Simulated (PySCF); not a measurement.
C$_{4}$H$_{10}$Zn, charge -1, doublet, geometry from GFN2-xTB (such geometries of metal compounds can be far from the true shape) (a state made from the parent by changing its charge; the spin is typed, not shown lowest); HF/6-31G (PySCF).

This input is right and runs as meant.

Here is a job for PySCF.
```python
from pyscf import gto, scf

mol = gto.Mole()
mol.atom = '''
    Zn   -0.359302    0.195062    0.983192
    C     1.785028   -0.893492    0.439566
    C     1.507107   -2.043269   -0.518129
    H     2.390568   -1.275535    1.279980
    H     2.422102   -0.156635   -0.077104
    H     0.925813   -1.696768   -1.373880
    H     0.930212   -2.831052   -0.024541
    H     2.422242   -2.522024   -0.920435
    C    -1.546647    0.772631   -1.099106
    C    -0.584535    1.534427   -1.999254
    H    -2.478865    1.357027   -1.007834
    H    -1.829890   -0.164437   -1.606564
    H     0.343149    0.975086   -2.128296
    H    -0.327191    2.504003   -1.562648
    H    -0.984789    1.736691   -3.012891
'''
mol.basis = '6-31g'
mol.charge = -1
mol.spin = 1
mol.verbose = 5
mol.build()

mf = scf.UHF(mol)
mf.kernel()
```

It converges to -1934.61639 Eh.

Edit:
```diff
 mol.atom = '''
-    Zn   -0.359302    0.195062    0.983192
-    C     1.785028   -0.893492    0.439566
-    C     1.507107   -2.043269   -0.518129
-    H     2.390568   -1.275535    1.279980
-    H     2.422102   -0.156635   -0.077104
-    H     0.925813   -1.696768   -1.373880
-    H     0.930212   -2.831052   -0.024541
-    H     2.422242   -2.522024   -0.920435
-    C    -1.546647    0.772631   -1.099106
-    C    -0.584535    1.534427   -1.999254
-    H    -2.478865    1.357027   -1.007834
-    H    -1.829890   -0.164437   -1.606564
-    H     0.343149    0.975086   -2.128296
-    H    -0.327191    2.504003   -1.562648
-    H    -0.984789    1.736691   -3.012891
+Zn   -0.35930238    0.19506218    0.98319154
+C     1.78502850   -0.89349234    0.43956612
+C     1.50710689   -2.04326871   -0.51812868
+H     2.39056773   -1.27553541    1.27998039
+H     2.42210181   -0.15663541   -0.07710398
+H     0.92581332   -1.69676843   -1.37388009
+H     0.93021212   -2.83105239   -0.02454080
+H     2.42224247   -2.52202426   -0.92043499
+C    -1.54664665    0.77263080   -1.09910601
+C    -0.58453548    1.53442689   -1.99925380
+H    -2.47886524    1.35702728   -1.00783381
+H    -1.82989023   -0.16443712   -1.60656393
+H    -0.32719072    2.50400299   -1.56264791
+H    -0.98478914    1.73669102   -3.01289071
 '''
```

Question: What happens when this is run?

Answer: The line of atom 13 (H) was lost. The program stops before any SCF cycle: `RuntimeError: Electron number 64 and spin 1 are not consistent`.

Edit:
```diff
 mf = scf.UHF(mol)
+mf.max_cycle = 4
 mf.kernel()
```

Question: What happens when this is run?

Answer: max_cycle is too small for the SCF. The run doesn't converge: `SCF not converged.`.

Edit:
```diff
 mol.charge = -1
-mol.spin = 1
 mol.build()
```

Question: What happens when this is run?

Answer: spin was left out for an open shell. The program stops before any SCF cycle: `RuntimeError: Electron number 65 and spin 0 are not consistent`.

Edit:
```diff
 mol.atom = '''
-    Zn   -0.359302    0.195062    0.983192
-    C     1.785028   -0.893492    0.439566
-    C     1.507107   -2.043269   -0.518129
-    H     2.390568   -1.275535    1.279980
-    H     2.422102   -0.156635   -0.077104
-    H     0.925813   -1.696768   -1.373880
-    H     0.930212   -2.831052   -0.024541
-    H     2.422242   -2.522024   -0.920435
-    C    -1.546647    0.772631   -1.099106
-    C    -0.584535    1.534427   -1.999254
-    H    -2.478865    1.357027   -1.007834
-    H    -1.829890   -0.164437   -1.606564
-    H     0.343149    0.975086   -2.128296
-    H    -0.327191    2.504003   -1.562648
-    H    -0.984789    1.736691   -3.012891
+Zn   -0.35930238    0.19506218    0.98319154
+C     1.78502850   -0.89349234    0.43956612
+C     1.50710689   -2.04326871   -0.51812868
+H     2.39056773   -1.27553541    1.27998039
+H     2.42210181   -0.15663541   -0.07710398
+H     0.92581332   -1.69676843   -1.37388009
+H     0.92581332   -1.69676843   -1.37388009
+H     0.93021212   -2.83105239   -0.02454080
+H     2.42224247   -2.52202426   -0.92043499
+C    -1.54664665    0.77263080   -1.09910601
+C    -0.58453548    1.53442689   -1.99925380
+H    -2.47886524    1.35702728   -1.00783381
+H    -1.82989023   -0.16443712   -1.60656393
+H     0.34314941    0.97508633   -2.12829590
+H    -0.32719072    2.50400299   -1.56264791
+H    -0.98478914    1.73669102   -3.01289071
 '''
```

Question: What does the program do after this edit?

Answer: The line of atom 6 was pasted twice. The program stops before any SCF cycle: `RuntimeError: Electron number 66 and spin 1 are not consistent`.
